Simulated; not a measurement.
The numbers below are computed, except where a source is named.
Species: Pa50+. Configuration: [Kr] 4d5.

Level of theory: Dirac Kohn-Sham, BLYP, spin-unpolarised, spherical densities, finite nucleus; open shells fill j = l - 1/2 first; Fermi nuclear charge, rms radius 5.6995 fm (a radial shooting solver on a logarithmic mesh with Libxc functionals).

Energy parts (hartree):
part                       energy
total                 -25508.9427
kinetic                31398.1816
electron-nucleus      -61760.9039
Hartree                 5220.6814
exchange-correlation    -366.9019

Orbitals (lengths in bohr, moments of r in powers of bohr):
| orbital | occ. | eigenvalue (hartree) | <r^4> | <1/r> |
|---|---|---|---|---|
| 1s1/2 | 2 | -4232.193 | 2.080e-07 | 120.1 |
| 2s1/2 | 2 | -862.6833 | 0.00002831 | 30.32 |
| 2p1/2 | 2 | -835.7276 | 0.00001621 | 30.29 |
| 2p3/2 | 4 | -702.4080 | 0.00003004 | 22.51 |
| 3s1/2 | 2 | -283.8107 | 0.0009635 | 11.17 |
| 3p1/2 | 2 | -271.6841 | 0.0008138 | 11.08 |
| 3p3/2 | 4 | -240.3130 | 0.001252 | 9.033 |
| 3d3/2 | 4 | -221.1731 | 0.0007834 | 8.913 |
| 3d5/2 | 6 | -214.7279 | 0.0008857 | 8.496 |
| 4s1/2 | 2 | -129.0564 | 0.01461 | 5.236 |
| 4p1/2 | 2 | -123.6361 | 0.01420 | 5.156 |
| 4p3/2 | 4 | -113.5361 | 0.01965 | 4.453 |
| 4d3/2 | 4 | -105.1248 | 0.01779 | 4.330 |
| 4d5/2 | 1 | -103.0592 | 0.01935 | 4.186 |

The highest occupied level is 4d5/2 at -2804.4 eV. For comparison, the ionisation energy in NIST's Atomic Spectra Database is 2837 eV (theoretical). In exact Kohn-Sham theory the highest level is minus the ionisation energy, but local and semilocal functionals leave it too shallow, through self-interaction and a potential that decays too fast; potentials with the right tail come closer. The density falls to 0.001 e/bohr^3 at r = 0.87 bohr. The electron density at the nucleus is 5.725e+06 e/bohr^3. Summed over all electrons, <r^2> = 1.894 bohr^2, which gives a Langevin (diamagnetic) susceptibility term of -1.5 x 10^-6 cm^3/mol.

Beside tabulated values, note that spin-unpolarised runs miss the spin-polarisation part of the exchange energy of open shells.

Run time: the run behind this took 0.11 s (wall time) on one thread (processor not recorded).
